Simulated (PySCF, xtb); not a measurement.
In(H)2(iPr) (C3H9In), SMILES C[CH]([InH2])C.

GFN2-xTB (xtb) at its own geometry gives an orbital gap of 3.58 eV and a dipole moment of 2.38 D.

Geometry optimised at B3LYP-D3(BJ)/def2-SVP. The structure was generated by enumeration; whether it is a known compound was not checked. The def2 effective core potentials stand for the cores of In; spin–orbit coupling is left out.

Q: What does B3LYP/def2-TZVP in PySCF give? (The exact figures need the calculation; the answer reports its results.)

A: gap 4.67 eV (levels -6.58 and -1.91 eV), dipole 0.85 D.
